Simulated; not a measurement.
The numbers below are computed, except where a source is named.
Species: the argon ion Ar+. Configuration: [Ne] 3s2 3p5. Code: a radial shooting solver on a logarithmic mesh with Libxc functionals. Model: scalar-relativistic Kohn-Sham, LDA (Slater exchange, Perdew-Wang correlation), spin-polarised, spherical densities, finite nucleus; open shells are filled with parallel spins first; Fermi nuclear charge, rms radius 3.4274 fm.

Unscreened Slater integrals over Kohn-Sham orbitals (eV). They are taken over the spin-up orbitals. Empty in this configuration: 4s.

integral,value
"F0(3p,3p)",15.931
"F2(3p,3p)",7.9494
"F0(3p,3s)",16.856
"G1(3p,3s)",11.113
"F0(3p,2p)",21.857
"F2(3p,2p)",3.7950
"G0(3p,2p)",1.5069
"G2(3p,2p)",1.5206
"F0(3p,4s)",7.4850
"G1(3p,4s)",0.60359
"F0(3s,3s)",17.952
"F0(3s,2p)",23.973
"G1(3s,2p)",1.8314
"F0(3s,4s)",7.5798
"G0(3s,4s)",0.39297
"F0(2p,2p)",66.116
"F2(2p,2p)",30.726
"F0(2p,4s)",8.1735
"G1(2p,4s)",0.19184
"F0(4s,4s)",5.8667

Derived for the open shells (J is the average intra-shell exchange parameter used in DFT+U). 3p: J = F2/5 = 1.590 eV.

Time and hardware: the calculation behind this took 0.12 s of wall time on one thread (processor not recorded).
